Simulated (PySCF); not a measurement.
Simulated Si 2p region for `O=CO[SiH2]CF`, binding energy against the vacuum level.

Every computed line was given a Gaussian of 0.4 eV full width at half maximum and an area set by the number of equivalent atoms (split 2:1 within a doublet); the highest printed point is 100. Level of theory: delta-SCF UKS SCAN, pcX-2 on the ionised atom, pcseg-1 elsewhere, spin-free X2C in PySCF.

binding energy (eV), intensity and a bar:
```
    107.4          0 
    107.5          3 #
    107.6         11 ###
    107.7         33 ##########
    107.8         67 ####################
    107.9         97 #############################
    108.0        100 ##############################
    108.1         73 ######################
    108.2         41 ############
    108.3         26 ########
    108.4         32 #########
    108.5         46 ##############
    108.6         51 ###############
    108.7         41 ############
    108.8         23 #######
    108.9          9 ###
    109.0          3 #
    109.1          1
```

Task: Count the maxima, the lines and the sites behind this envelope.

Result: The curve has 2 maxima (at 108.0 and 108.6 eV). Under it lie 2 lines from 1 inequivalent silicon site, drawn as a 2p3/2, 2p1/2 pair.

Task: Decompose the envelope and assign each component. Numbering: `[O:1]=[CH:2][O:3][SiH2:4][CH2:5][F:6]`.

Result: 
```csv
position (eV),relative area,line,atoms,environment
107.96,0.67,Si 2p3/2,Si4,oxygen-bound silicon
108.58,0.33,Si 2p1/2,Si4,oxygen-bound silicon
```

No satellites, vibrations or lifetime broadening are included. The 2p values aren't plain energy differences: one relaxed spin-free 2p hole is combined with a matrix within the shell (ground-state 2p orbital-energy differences and spin–orbit coupling). 2p3/2, the mean of its two sublevels, lies a third of the splitting below the shell's mean and 2p1/2 two thirds above it; the statistical areas are 2:1. 2p1/2 minus 2p3/2 (ligand field included): Si 0.63 eV. The structure is a single GFN2-xTB conformer in the gas phase; no vibrational or solvent corrections.

The run took 83 s of wall time on Arm Neoverse N1, one thread, no GPU (shared host).

The values belong to the conformer `[O:1]=[CH:2][O:3][SiH2:4][CH2:5][F:6]`: O1–C2–O3–Si4 0°, C2–O3–Si4–C5 180°, O3–Si4–C5–F6 180°.
